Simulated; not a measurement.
Reactions of `N=C([SiH3])[SeH]`.

Isolated molecules relaxed with PBE0-D4/def2-TZVP; ΔE leaves out vibrations. CBS: MP2 limit from def2 TZ/QZ plus the TZ coupled-cluster correction, frozen cores. This one scheme is used for every species. DFT in def2-TZVPP. Elements past krypton have def2 core potentials. For In, Se outer-core shells are correlated without core-valence functions, which leaves a few kJ/mol of doubt a bond. Scalar relativity is left out up to krypton. Each species was taken in one conformer, which may not be the lowest.

| reaction | B2PLYP (kcal/mol) | PBE-D4 (kcal/mol) | r2SCAN-D4 (kcal/mol) | CCSD/CBS(def2) (kcal/mol) |
| --- | --- | --- | --- | --- |
| `N=C([SiH3])[SeH]` + `C=NCS` → `C=NCS[SiH3]` + `N=C[SeH]` | -14.7 | -14.8 | -15.3 | -14.7 |
| `N=C([SiH3])[SeH]` + `[BH2][AlH][OH]` → `[OH][AlH][BH][SeH]` + `N=C[SiH3]` | -29.9 | -30.1 | -30.0 | -30.7 |
| `N=C([SiH3])[SeH]` + `CSCS` → `CSCS[SiH3]` + `N=C[SeH]` | -14.2 | -15.0 | -15.3 | -14.6 |
| `N=C([SiH3])[SeH]` + H₂ → `N=C[SeH]` + SiH₄ | -7.6 | -4.7 | -5.4 | -6.9 |
| `N=C([SiH3])[SeH]` + `B1B[SiH2]1` → `[SiH3]B1B[SiH2]1` + `N=C[SeH]` | -6.1 | -6.5 | -6.3 | -5.8 |
| `N=C([SiH3])[SeH]` + `C[SiH](N)S` → `C[SiH](S)N[SiH3]` + `N=C[SeH]` | -14.7 | -12.4 | -14.1 | -14.9 |
| `N=C([SiH3])[SeH]` + `COC=N` → `N=COC[SeH]` + `N=C[SiH3]` | 12.2 | 13.9 | 14.3 | 11.1 |
| `N=C([SiH3])[SeH]` + H₂ → `N=C[SiH3]` + H₂Se | -8.7 | -4.3 | -5.3 | -10.0 |
| `N=C([SiH3])[SeH]` + `[F][InH2]` → `[F][InH][SeH]` + `N=C[SiH3]` | -30.5 | -26.7 | -28.4 | -32.4 |
| `N=C([SiH3])[SeH]` + `CC[SiH3]` → `[SiH3]CC[SeH]` + `N=C[SiH3]` | 7.4 | 9.6 | 9.6 | 5.8 |

Question: Give the CCSD(T)/CBS values in the same order. (An estimate is asked.)

Answer: Computed: -14.6, -31.0, -14.6, -5.3, -5.6, -14.3, 11.7, -7.8, -31.3, 6.5 kcal/mol.

Largest T1 diagnostic: 0.016, for `[F][InH2]`.

Wall-clock times of runs on species here (2 to 14 atoms): PBE-D4/def2-TZVPP single point (22 runs), 0.1 to 6.5 s each on 2 to 4 threads, plus one NVIDIA H100 GPU for one of the runs; PBE0-D4/def2-TZVP vibrational analysis (17 runs), 0.15 s to 4.7 min each on 2 to 4 threads. They ran on various AMD EPYC, Arm Neoverse and Intel Xeon processors (where recorded). Some hosts and some GPUs were shared, so the times are rough. The program was a development build.
